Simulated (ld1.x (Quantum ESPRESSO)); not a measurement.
# Pseudopotential generation for carbon: ultrasoft, revPBE, non-relativistic.

ld1.x (Quantum ESPRESSO) 7.5 input, shortened:

```
&input
   title='C', zed=6., rel=0, dft='REVPBE', iswitch=3,
   config='[He] 2s2 2p2 3d-2'
 /
 &inputp
   pseudotype=3, tm=.true., lloc=-1, rcloc=1.15,
   nlcc=.false.
 /
6
2S  1  0   2.00   0.00  1.10  1.30  0.0
2S  1  0   0.00  -0.70  1.10  1.30  0.0
2P  2  1   2.00   0.00  2.60  3.00  0.0
2P  2  1   0.00   1.60  2.60  3.00  0.0
3D  3  2  -2.00   0.25  2.25  3.00  0.0
3D  3  2  -2.00   1.40  2.25  3.00  0.0
 &test
   configts(1)='2s2 2p2'
 /
```

(1) Is the overlap operator S = 1 + Σ q|β⟩⟨β| positive definite (Bessel basis up to 400 Ry)?

(2) Tests: 2s2 2p1; 2s2 2p0; 2s1 2p0; 2s1 2p2; 2s2 2p2.3; 2s1 2p3; 2s2 2p1.5. Which has the largest error in its energy relative to the reference configuration, and how large is it?

## Answers

(1) No: its lowest eigenvalue is -0.214, in the p channel, so the generalised eigenproblem breaks down once the basis is large enough.

(2) 2s1 2p0, with +1284 meV (all-electron minus pseudo) on +83.08 eV.

The ghost test of this file was not conclusive. Its overlap operator is not positive definite in a basis up to 400 Ry (lowest eigenvalue p -0.21), so the file is unfit for use: the generalised eigenproblem breaks down once the basis is large enough, and its test numbers describe a broken file.

Run time: the run behind this took 3.1 s on one thread (processor not recorded).
